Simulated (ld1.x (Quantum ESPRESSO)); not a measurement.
Pseudopotential generation for Es: RRKJ, PBEsol, scalar-relativistic.

The input file (ld1.x (Quantum ESPRESSO) 7.5):

```
&input
   title='Es', zed=99., rel=1, dft='PBESOL', iswitch=3,
   config='[Rn] 5f10 6d0 7s0 7p0',
   nld=4, rlderiv=2.00, eminld=-8.0, emaxld=5.0, deld=0.04
 /
 &inputp
   pseudotype=2, tm=.false., lloc=2,
   nlcc=.true., new_core_ps=.true., rcore=0.60,
   file_pseudopw='Es.UPF', file_wfcaegen='ae.wfc', file_wfcncgen='nc.wfc', file_beta='beta', file_chi='chi'
 /
4
6S  1  0   2.00   0.00  1.75  1.75  0.0
6P  2  1   6.00   0.00  1.50  1.50  0.0
5F  4  3  10.00   0.00  1.15  1.15  0.0
6D  3  2   0.00   0.00  1.85  1.85  0.0
 &test
   configts(1)='5f10 6s2 6p6 6d0 7s0 7p0'
 /
```

Command:

```bash
ld1.x < Es.in > Es.out
```

The program printed (shortened: banner, matrices, multipoles, cross overlaps and the repeated all-electron block are left out):

```
[... start of the log left out ...]
     s(4P/4P) =  1.000000  <r> =   0.3094  <r2> =    0.1086  r(max) =   0.2952
     s(3D/3D) =  1.000000  <r> =   0.1262  <r2> =    0.0186  r(max) =   0.1046
     s(5S/5S) =  1.000000  <r> =   0.5769  <r2> =    0.3720  r(max) =   0.5515
     s(5P/5P) =  1.000000  <r> =   0.6545  <r2> =    0.4807  r(max) =   0.6172
     s(4D/4D) =  1.000000  <r> =   0.3198  <r2> =    0.1175  r(max) =   0.2952
     s(6S/6S) =  1.000000  <r> =   1.2603  <r2> =    1.7731  r(max) =   1.1530
     s(5D/5D) =  1.000000  <r> =   0.7565  <r2> =    0.6496  r(max) =   0.6907
     s(4F/4F) =  1.000000  <r> =   0.3101  <r2> =    0.1117  r(max) =   0.2541
     s(6P/6P) =  1.000000  <r> =   1.5714  <r2> =    2.7698  r(max) =   1.4083
     s(5F/5F) =  1.000000  <r> =   1.0909  <r2> =    1.4383  r(max) =   0.8436
     s(6D/6D) =  1.000000  <r> =   2.3166  <r2> =    6.1039  r(max) =   1.9491
     s(7S/7S) =  1.000000  <r> =   2.9533  <r2> =    9.6796  r(max) =   2.6976
     s(7P/7P) =  1.000000  <r> =   3.7351  <r2> =   15.4956  r(max) =   3.4638

     ------------------------ End of All-electron run ------------------------

     --------------------- Generating NC pseudopotential ---------------------

      Generating local pot.: lloc=2, matching radius rcloc =   1.8500

      Computing core charge for nlcc:

       r > 0.60 : true rho core
      Core charge pseudized with two Bessel functions
      Integrated core pseudo-charge :  29.09

      Wfc   6S  rcut= 1.742  Estimated cut-off energy=       43.88 Ry
     l=   0 Node at 0.21596912
      This function has    1 nodes for 0 < r <    1.742

 %%%%%%%%%%%%%%%%%%%%%%%%%%%%%%%%%%%%%%%%%%%%%%%%%%%%%%%%%%%%%%%%%%%%%%%%%%%%%%
     Error in routine compute_phi (1):
     phi has nodes before r_c
 %%%%%%%%%%%%%%%%%%%%%%%%%%%%%%%%%%%%%%%%%%%%%%%%%%%%%%%%%%%%%%%%%%%%%%%%%%%%%%

     stopping ...
```

The run stopped because the RRKJ expansion in Bessel functions gave a pseudo-wave with a node inside its radius.

The run took about 0.21 s on one core of a shared server CPU.
